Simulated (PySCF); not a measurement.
From one molecule to another.

First species: C₃H₆OSi.
Cartesian coordinates in Å at the GFN2-xTB level; atoms count from 1:
```xyz
11
C3H6OSi angstrom
C      1.6551    0.1350   -0.1900
C      0.1924   -0.0837   -0.0533
C     -0.5598   -1.1641   -0.2674
O     -1.8772   -0.8112    0.0169
Si    -1.4325    0.7732    0.4211
H      1.8580    0.9250   -0.9127
H      2.0866    0.4393    0.7632
H      2.1457   -0.7788   -0.5218
H     -0.3728   -2.1747   -0.5892
H     -2.0068    1.7166   -0.5221
H     -1.6833    1.0261    1.8292
```

Second species: C5H8N2Si.
Cartesian coordinates in Å at the GFN2-xTB level; atoms count from 1:
```
atom  x, y, z in Å
N1    -2.3841    1.3488    0.7466
C2    -2.5663    0.2036    0.2600
Si3   -1.2671   -1.1336   -0.1621
N4     0.3021   -0.4010    0.0737
C5     1.3367   -0.8751    0.8397
C6     2.3900   -0.0186    0.7620
C7     2.0001    1.0388   -0.0954
C8     0.7276    0.7738   -0.4961
H9    -1.4091    1.5899    0.9345
H10   -3.6104   -0.0399    0.0631
H11   -1.4167   -1.5306   -1.5631
H12   -1.3541   -2.2455    0.7795
H13    1.2285   -1.7917    1.3851
H14    3.3368   -0.1204    1.2551
H15    2.5953    1.8868   -0.3720
H16    0.0832    1.3236   -1.1547
```

Levels: CAM-B3LYP/def2-SVPD for dipole moment, HOMO energy, LUMO energy, HOMO–LUMO gap, static isotropic polarisability and electronic spatial extent ⟨r²⟩ about the centre of nuclear charge; TDDFT CAM-B3LYP/def2-SVPD for lowest singlet excitation; TDA CAM-B3LYP/def2-SVPD for lowest triplet excitation (Tamm–Dancoff); GFN2-xTB for rotational constant A and rotational constant C. Geometries: GFN2-xTB. All species are isolated and taken at one optimised geometry, non-relativistic unless stated; the electronic structure was computed with PySCF and density fitting.

Dipoles, sizes and rotational constants follow the conformer. The torsions of the flexible species, by atom-mapped SMILES:
- `[H]/[N:1]=[CH:2]\[SiH2:3][n:4]1[cH:5][cH:6][cH:7][cH:8]1`: N1–C2–Si3–N4 -7°, C2–Si3–N4–C5 127°

| property | column X | column Y |
| --- | --- | --- |
| dipole moment | 1.69 D | 2.10 D |
| HOMO energy | -7.79 eV | -7.73 eV |
| LUMO energy | 0.49 eV | 0.07 eV |
| HOMO–LUMO gap | 8.28 eV | 7.80 eV |
| lowest singlet excitation | 4.91 eV | 4.24 eV |
| lowest triplet excitation (Tamm–Dancoff) | 3.84 eV | 3.41 eV |
| static isotropic polarisability | 61.6 au | 93.7 au |
| electronic spatial extent ⟨r²⟩ about the centre of nuclear charge | 520 bohr² | 1189 bohr² |
| rotational constant A | 8.053 GHz | 3.518 GHz |
| rotational constant C | 2.536 GHz | 1.017 GHz |

Q: Which column belongs to which species?

A: Column X is the first species and column Y the second. The first has 11 atoms and 46 electrons, the second 16 and 66.

Q: How does each property change from the first species to the second?

A: dipole moment +0.41 D; HOMO energy +0.06 eV; LUMO energy -0.42 eV; HOMO–LUMO gap -0.48 eV; lowest singlet excitation -0.67 eV; lowest triplet excitation (Tamm–Dancoff) -0.43 eV; static isotropic polarisability +32.1 au; electronic spatial extent ⟨r²⟩ about the centre of nuclear charge +669 bohr²; rotational constant A -4.535 GHz; rotational constant C -1.519 GHz.

On the first: The vertical singlet–triplet gap S1 − T1 is 1.07 eV (TDDFT singlet less Tamm–Dancoff triplet). No computed singlet falls in the visible range (750 to 380 nm, 1.65 to 3.26 eV); S1 lies 1.65 eV above its blue end.

On the second: In wavenumbers S1 is 34200 cm⁻¹ (1 eV = 8065.54 cm⁻¹). The principal polarisabilities are 73.3, 94.7 and 113.0 au; their mean is the isotropic value.

Cost: of two timed runs behind this (TDDFT CAM-B3LYP/def2-SVPD; inputs of 11 to 16 atoms), the shorter took 27 s of wall time and the longer 1.7 min, on one thread of Arm Neoverse N1 or Arm Neoverse V1. The hosts were shared with other jobs.
